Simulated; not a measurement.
InMe2Br (C₂H₆BrIn). Charge 0, multiplicity 1. Geometry r2SCAN-D4/def2-SVP.

```xyz
10

In    0.351   -0.244   -0.159
C    -0.945    0.398   -1.757
H    -0.941    1.496   -1.821
H    -1.975    0.061   -1.568
H    -0.585   -0.025   -2.705
C     0.439   -0.046    1.986
H     1.363   -0.510    2.353
H    -0.429   -0.547    2.441
H     0.419    1.017    2.270
Br    2.302   -1.600   -1.040
```

In the def2 sets In takes a core potential; there is no spin–orbit coupling. HSE06 is defined as in plane-wave codes, on full-range PBE exchange.

**Question.** Estimate the orbital energies around the gap (eV) with PBE-D4/def2-SVP, PBE-D4/def2-TZVP, r2SCANh-D4/def2-TZVP, PBE0-D4/def2-SVP, HSE06-D4/def2-TZVP.

**Answer.** 
| orbital | PBE-D4/def2-SVP | PBE-D4/def2-TZVP | r2SCANh-D4/def2-TZVP | PBE0-D4/def2-SVP | HSE06-D4/def2-TZVP |
| --- | --- | --- | --- | --- | --- |
| HOMO−13 | -18.91 | -18.89 | -20.54 | -21.54 | -21.06 |
| HOMO−12 | -18.85 | -18.83 | -20.46 | -21.48 | -21.02 |
| HOMO−11 | -17.61 | -17.74 | -19.28 | -19.91 | -19.59 |
| HOMO−10 | -16.49 | -16.74 | -18.41 | -18.82 | -18.63 |
| HOMO−9 | -16.49 | -16.71 | -18.36 | -18.81 | -18.60 |
| HOMO−8 | -9.88 | -10.01 | -10.95 | -11.45 | -11.12 |
| HOMO−7 | -9.87 | -9.98 | -10.91 | -11.43 | -11.09 |
| HOMO−6 | -9.79 | -9.89 | -10.81 | -11.32 | -10.99 |
| HOMO−5 | -9.73 | -9.87 | -10.79 | -11.30 | -10.97 |
| HOMO−4 | -9.73 | -9.86 | -10.66 | -11.18 | -10.80 |
| HOMO−3 | -6.93 | -7.04 | -7.76 | -8.19 | -7.86 |
| HOMO−2 | -6.92 | -7.03 | -7.74 | -8.11 | -7.79 |
| HOMO−1 | -6.37 | -6.56 | -7.32 | -7.64 | -7.38 |
| HOMO | -5.98 | -6.16 | -6.88 | -7.23 | -6.96 |
| LUMO | -1.90 | -2.01 | -1.53 | -1.22 | -1.66 |
| LUMO+1 | -1.26 | -1.53 | -0.94 | -0.41 | -1.06 |
| LUMO+2 | 0.13 | -0.25 | 0.45 | 0.83 | 0.08 |
| LUMO+3 | 0.98 | 0.22 | 1.07 | 1.73 | 0.51 |
| LUMO+4 | 1.91 | 1.09 | 1.87 | 2.82 | 1.35 |
| LUMO+5 | 2.30 | 1.21 | 2.07 | 3.15 | 1.60 |

Timing: 5 timed runs behind this (inputs of 10 atoms) took 0.95 to 4.5 s of wall time each (median 1.9 s), on 4 threads of Arm Neoverse V2. Of these: PBE-D4/def2-SVP single point, 0.95 s; PBE0-D4/def2-SVP single point, 1.6 s; PBE-D4/def2-TZVP single point, 1.9 s; r2SCANh-D4/def2-TZVP single point, 4.5 s. Launch command: `dft run in.yaml --threads 4 --pin off --events-out ev --progress --plain --max-ram 3916MiB`. This isn't a like-for-like benchmark. The hosts were shared with other jobs. The program was a development build.
